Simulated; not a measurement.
`C[Si]C(C)C` + H₂ → `CC(C)[SiH]` + CH₄ at 298.15 K and 1 bar (hydrogenolysis of the Si–C bond).

Computed with an electronic-structure code on PBE0-D4/def2-TZVP structures; ΔE is electronic, products minus reactants. CBS: MP2 limit from def2 TZ/QZ plus the TZ coupled-cluster correction, frozen cores. This one scheme is used for every species. One conformer a species, not always the lowest.

| species | CCSD(T)/CBS energy (Eh) | H − E (kJ/mol) | S (J/(mol·K)) |
| --- | --- | --- | --- |
| `C[Si]C(C)C` | -447.26089 | 361.4 | 362.4 |
| H₂ | -1.17544 | 35.1 | 130.4 |
| `CC(C)[SiH]` | -407.98328 | 280.1 | 308.3 |
| CH₄ | -40.46206 | 127.4 | 186.2 |

H − E and S are ideal-gas, rigid-rotor, harmonic terms from PBE0-D4/def2-TZVP, for one conformer and one mirror image of each species. For small species the MP2-based limit differs from directly extrapolated CCSD(T) by up to some mEh (0.8 for H₂); such offsets cancel only in part. 1 Eh = 2625.50 kJ/mol, R = 8.31446 J/(mol·K).

Problem. By hand: ΔE, ΔH, ΔS and ΔG.

Solution. ΔE = (-407.98328) + (-40.46206) − (-447.26089) − (-1.17544) = -0.00901 Eh = -23.7 kJ/mol. Δ(H − E) = 280.1 + 127.4 − 361.4 − 35.1 = 11.0, so ΔH = -12.7 kJ/mol. ΔS = 308.3 + 186.2 − 362.4 − 130.4 = 1.7 J/(mol·K). ΔG = -12.7 − 298.15 × (1.7)/1000 = -13.2 kJ/mol.

Problem. By hand: the equilibrium constant, and the temperature at which ΔG would vanish if ΔH and ΔS stayed fixed.

Solution. log₁₀ K = −ΔG/(RT ln 10) = 2.3. ΔH and −TΔS have one sign here, so there is no such temperature. One of them is within its doubt of zero, so this could turn.

The number of gas molecules stays the same, so ΔS is small and ΔH decides. A doubt of 5 kJ/mol in ΔE shifts log₁₀ K by 0.9 here. Other conformers and mirror images would add mixing entropy, several J/(mol·K) or more a flexible species. These are equilibria of isolated gas molecules and say nothing of rates. Largest T1 diagnostic: 0.012 (customary marks: 0.02 for closed shells, 0.045 for open ones).

Wall-clock times of runs on species here (2 to 15 atoms): PBE0-D4/def2-TZVP relaxation (4 runs), 0.15 to 41 s each; PBE0-D4/def2-TZVP vibrational analysis (4 runs), 0.15 s to 4.3 min each. They ran on 2 to 4 threads of Arm Neoverse V1 (where recorded). Some hosts were shared, so the times are rough. The program was a development build.
